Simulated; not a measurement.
Input for the program:
Input:
```yaml
crystal:
  periodic: [false, false, false]
  atoms:
    - {symbol: O, position_ang: [-1.07370959, -0.42926071, -0.00428227]}
    - {symbol: C, position_ang: [-0.04616944, 0.18751753, 0.00141223]}
    - {symbol: O, position_ang: [1.15027992, 0.11826974, 0.00194013]}
    - {symbol: H, position_ang: [-0.33554598, 1.36282262, 0.01026371]}
basis:
  gaussian:
    orbitals: pcseg-0.json
hamiltonian:
  xc: pbe0
magnetization: {spin_polarized: true, initial_magnetization: 1}
```
The basis file holds pcseg-0 in the JSON format of the Basis Set Exchange.

**Question.** Predict the total energy from PBE0/pcseg-0.

**Answer.** -188.3185 Eh

**Question.** What number of basis functions does PBE0/pcseg-0 give?

**Answer.** 29

**Question.** What <S^2> does PBE0/pcseg-0 give?

**Answer.** 0.757
